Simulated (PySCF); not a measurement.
Match the calculated data to a structure.

All candidates are C8H6O.

| technique | computed result |
| --- | --- |
| UV, first state | lowest singlet excitation: 4.74 eV (262 nm, f = 0.364) [TDDFT CAM-B3LYP/def2-SVPD] |
| Polarisability | 97.5 au [CAM-B3LYP/def2-SVPD] |
| Dipole | 0.72 D [CAM-B3LYP/def2-SVPD] |
| Rotational structure | rotational constants A, B, C: 3.640, 1.265, 0.939 GHz [GFN2-xTB] |
| Triplet | lowest triplet excitation (Tamm–Dancoff): 2.75 eV [TDA CAM-B3LYP/def2-SVPD] |

Electronic properties: PySCF, gas phase, density fitting. Levels stand in brackets. Isolated species at its GFN2-xTB geometry (one conformer only).

Problem. Which candidate is it?
A. `c1ccc2occc2c1`
B. `C#CC(=C)c1ccco1`
C. `O=Cc1ccc2c(c1)C2`
D. `c1ccc2cocc2c1`

Solution. B. It is `C#CC(=C)c1ccco1`. Numbering: `[CH:1]#[C:2][C:3](=[CH2:4])[c:5]1[cH:6][cH:7][cH:8][o:9]1`. Its formula, C8H6O, gives 6 degrees of unsaturation: 1 ring and 5 π bonds in the structure found (Kekulé form). S1 is mainly HOMO→LUMO (weight 0.97); the largest Löwdin shares of the orbital it empties are 0.18 on the terminal =CH2 carbon, 0.18 on the aromatic CH next to a ring oxygen, 0.16 on the substituted aromatic carbon and 0.12 on an aromatic CH carbon, of the orbital it fills 0.26 on the terminal =CH2 carbon, 0.18 on the fully substituted alkene carbon, 0.08 on an aromatic CH carbon and 0.08 on the terminal alkyne carbon. The optimised geometry has point group Cs and is an asymmetric top.

The others, at the same levels:
- `O=Cc1ccc2c(c1)C2` fails: its computed lowest singlet excitation is 3.85 eV (322 nm, f = 0.000) (against 4.74 eV), lowest triplet excitation (Tamm–Dancoff) is 3.34 eV (against 2.75 eV) and static isotropic polarisability is 92.8 au (against 97.5 au).
- `c1ccc2cocc2c1` fails: its computed lowest singlet excitation is 3.98 eV (312 nm, f = 0.108) (against 4.74 eV), lowest triplet excitation (Tamm–Dancoff) is 2.32 eV (against 2.75 eV) and static isotropic polarisability is 93.3 au (against 97.5 au).
- `c1ccc2occc2c1` fails: its computed lowest singlet excitation is 5.19 eV (239 nm, f = 0.051) (against 4.74 eV), lowest triplet excitation (Tamm–Dancoff) is 3.63 eV (against 2.75 eV) and static isotropic polarisability is 90.9 au (against 97.5 au).

Each candidate is one conformer, not necessarily the lowest. The conformers computed, where there is a choice (atom-mapped SMILES and torsion angles):
- `[CH:1]#[C:2][C:3](=[CH2:4])[c:5]1[cH:6][cH:7][cH:8][o:9]1`: C2–C3–C5–C6 0°
- `[O:1]=[CH:2][c:3]1[cH:4][cH:5][c:6]2[c:7]([cH:8]1)[CH2:9]2`: O1–C2–C3–C4 0°

Run times: 4 timed runs behind this (TDDFT CAM-B3LYP/def2-SVPD; inputs of 15 atoms) needed 35 to 63 s of wall time each, on one thread (processor not recorded).
